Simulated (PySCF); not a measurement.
Spectrum to structure. Method used: TDDFT wB97X-D/def2-SVPD, vertical, gas phase, core orbitals frozen in the response (PySCF). Geometries: PBE0-D3(BJ)/def2-SVP, one conformer each.

```tsv
state	E (eV)	f	main configurations (H = HOMO, L = LUMO)
S1	6.34	0.077	H→L (67%), H→L+1 (20%)
S2	6.50	0.391	H→L+1 (71%), H→L (21%)
S3	7.09	0.020	H→L+2 (67%), H→L+4 (12%)
S4	7.37	0.011	H→L+3 (53%), H→L+6 (26%)
S5	7.41	0.0063	H→L+4 (44%), H→L+3 (22%), H→L+5 (16%)
S6	7.69	0.0010	H→L+5 (66%), H→L+4 (22%)
S7	7.91	0.034	H→L+7 (40%), H→L+6 (31%)
S8	8.13	0.087	H→L+7 (47%), H→L+6 (25%)
S9	8.27	0.0042	H-1→L (34%), H-1→L+1 (19%), H-3→L (9%)
S10	8.47	0.021	H→L+8 (80%)
```

Orbital energies (eV): HOMO-3 -11.38, HOMO-2 -11.20, HOMO-1 -11.11, HOMO -8.26, LUMO 1.94, LUMO+1 2.19, LUMO+2 2.71.

Question: Which structure fits? All have the formula C5H12Si.
A. `CC[C@@H]1CC[SiH2]1`
B. `CC(C)=CC[SiH3]`
C. `C[C@H]1CC[SiH2]C1`
D. `C[SiH2]C1CCC1`

Answer: B. Its S1, at 6.34 eV, is the lowest among the candidates; the nearest of the others has S1 at 6.98 eV. S1 is HOMO→LUMO (67%), HOMO→LUMO+1 (20%). Löwdin shares by element: HOMO carbon 75% or more (atoms not listed hold the other 25%); LUMO silicon 28%, carbon 24% or more, hydrogen 7% or more (atoms not listed hold the other 41%). At the same level the other candidates give, for their lowest levels:
- `C[SiH2]C1CCC1`: 7.85 eV (f 0.003); 8.02 eV (f 0.002); 8.47 eV (f 0.037); 8.57 eV (f 0.009); 8.59 eV (f 0.017); T1 7.66 eV; HOMO -9.65, LUMO 2.23 eV
- `CC[C@@H]1CC[SiH2]1`: 6.98 eV (f 0.032); 7.54 eV (f 0.044); 7.60 eV (f 0.042); 7.91 eV (f 0.011); 8.12 eV (f 0.006); T1 6.56 eV; HOMO -9.42, LUMO 2.02 eV
- `C[C@H]1CC[SiH2]C1`: 7.88 eV (f 0.014); 8.14 eV (f 0.105); 8.30 eV (f 0.044); 8.33 eV (f 0.048); 8.45 eV (f 0.008); T1 7.53 eV; HOMO -9.94, LUMO 2.18 eV

The values belong to the conformer `[CH3:1][C:2]([CH3:3])=[CH:4][CH2:5][SiH3:6]`: C2–C4–C5–Si6 -95°.
Triplets come from the Tamm–Dancoff approximation.

Timing: 4 timed runs behind this (TDDFT wB97X-D/def2-SVPD; inputs of 18 atoms) needed 75 s to 4.9 min of wall time each, on one thread of Arm Neoverse N1 (where recorded). Some hosts were shared with other jobs.
